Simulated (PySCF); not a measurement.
In2(mu-Cl)2(F)4 (Cl2F4In2), SMILES [F][In]([F])[Cl].[F][In]([Cl])[F] (of the two monomers; the molecule is their bridged dimer), neutral, multiplicity 1.

Coordinates come from a B3LYP-D3(BJ)/def2-SVP optimisation. The isomer is the one that the SMILES or the coordinates give; other isomers of the formula were not compared. The def2 effective core potentials stand for the cores of In; spin–orbit coupling is left out.

Calculation: CAM-B3LYP/def2-TZVP in PySCF.

Symmetry labels are those of the subgroup D2h that the program uses (full group D2h).

Computed valence orbital energies around the gap with their symmetry:
| orbital | symmetry | energy (eV) |
|---|---|---|
| HOMO−7 | B2u | -12.86 |
| HOMO−6 | B3g | -12.85 |
| HOMO−5 | Ag | -12.73 |
| HOMO−4 | B2g | -12.62 |
| HOMO−3 | B1u | -12.53 |
| HOMO−2 | B2u | -12.36 |
| HOMO−1 | B3u | -12.28 |
| HOMO | B1g | -12.25 |
| LUMO | Ag | -2.76 |
| LUMO+1 | B1u | -2.23 |
| LUMO+2 | B3u | -0.36 |
| LUMO+3 | B1u | 0.62 |
